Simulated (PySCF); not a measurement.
hydrogen atom (H), doublet.

The PySCF input:
```python
from pyscf import gto, scf, dft

mol = gto.Mole()
mol.atom = '''
    H     0.000000    0.000000    0.000000
'''
mol.basis = 'def2-svp'
mol.charge = 0
mol.spin = 1
mol.verbose = 4
mol.build()

mf = dft.ROKS(mol)
mf.xc = 'lda,vwn'
mf.kernel()
```

Problem. What is the computed total energy (SVWN5/def2-SVP run with PySCF)?

Solution. -0.4775 Eh
